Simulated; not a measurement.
Values are calculated unless marked as measured or tabulated.
Lr+, configuration [Rn] 5f14 7s2.

Code: a radial shooting solver on a logarithmic mesh with Libxc functionals. Model: scalar-relativistic Kohn-Sham, LDA (Slater exchange, Perdew-Wang correlation), spin-polarised, spherical densities, point nucleus.

Energy parts (eV):
total: -1021270.67
kinetic: 1279165.00
electron-nucleus: -2657594.31
Hartree: 372526.60
exchange-correlation: -15367.96

Orbitals (lengths in bohr, moments of r in powers of bohr; r(max) is where P^2 peaks):
| orbital | occ. | eigenvalue (eV) | r(max) |
|---|---|---|---|
| 1s | 2 | -154246.5 | 0.006458 |
| 2s | 2 | -30186.98 | 0.04004 |
| 2p | 6 | -23830.05 | 0.03567 |
| 3s | 2 | -7889.570 | 0.1145 |
| 3p | 6 | -6171.693 | 0.1206 |
| 3d | 10 | -4954.953 | 0.09920 |
| 4s | 2 | -2141.609 | 0.2539 |
| 4p | 6 | -1584.403 | 0.2779 |
| 4d | 10 | -1120.997 | 0.2803 |
| 4f | 14 | -661.1277 | 0.2383 |
| 5s | 2 | -508.0254 | 0.5129 |
| 5p | 6 | -327.2743 | 0.5787 |
| 5d | 10 | -166.0309 | 0.6430 |
| 5f | 14 | -19.9203 | 0.7632 |
| 6s | 2 | -79.4484 | 1.068 |
| 6p | 6 | -38.0574 | 1.315 |
| 6d | 0 | -8.3383 | 2.002 |
| 6f | 0 | -1.0119 | 10.27 |
| 7s | 2 | -11.7740 | 2.747 |
| 7p | 0 | -6.0774 | 3.861 |

The highest occupied level is 7s at -11.774 eV. The density falls to 0.001 e/bohr^3 at r = 4.54 bohr.

The calculation behind this took 0.64 s (wall time) on one thread (processor not recorded).
